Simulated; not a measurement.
The fermium ion Fm+, configuration [Rn] 5f12 6f1 (not the ground configuration). All-electron calculation, scalar-relativistic Kohn-Sham, PBE, spin-polarised, spherical densities, finite nucleus; open shells are filled with parallel spins first (spin-orbit coupling, left out, can overturn this in heavy ions); Fermi nuclear charge, rms radius 5.89 fm (estimated from 0.836 A^(1/3) + 0.57 fm). Program: a radial shooting solver on a logarithmic mesh with Libxc functionals.

Local quantities along the radius. ELF = 1/(1 + alpha^2) is the electron localisation function; alpha = (tau - tau_W)/tau_unif compares the Pauli kinetic energy density with that of the uniform gas (summed over spins); -r V(r) is the screened charge that the Kohn-Sham potential of spin up presents (atomic units). tau is taken from the large components.

r (bohr)    ELF    alpha  -r V(r)
0.001416  0.999  0.02487    98.98
0.001997  0.999  0.03333    98.53
0.002816  0.998  0.04861    97.92
0.003973  0.994  0.07924    97.07
0.005604  0.978   0.1489    95.92
0.007968  0.900   0.3340    94.34
0.01124   0.614   0.7936    92.29
0.01586   0.343    1.383    89.60
0.02236   0.463    1.077    86.16
0.03155   0.722   0.6202    81.82
0.04486   0.666   0.7084    76.26
0.06327   0.358    1.340    69.65
0.08925   0.568   0.8728    62.02
0.1259    0.661   0.7156    53.42
0.179     0.320    1.458    43.90
0.2525    0.672   0.6979    34.63
0.3562    0.542   0.9197    25.97
0.5024    0.368    1.311    18.50
0.7087    0.630   0.7668    12.27
1.008     0.446    1.115    7.442
1.422     0.520   0.9603    4.580
2.005     0.410    1.199    3.057
2.828     0.069    3.685    2.294
3.99      0.001    30.84    2.054
5.673     0.009    10.63    1.828
8.002     0.026    6.115    1.862
11.29     0.014    8.301    1.544
15.92     0.001    29.00    1.412
22.46     0.000    373.5    1.132

On this mesh the ELF has minima near r = 0.016, 0.063, 0.18, 0.42, 1.0 bohr, which separate the shells, and maxima near 0.038 (0.75), 0.11 (0.69), 0.30 (0.70), 0.71 (0.63), 1.4 (0.52).

The calculation behind this took 0.64 s (wall time) on one thread (processor not recorded).
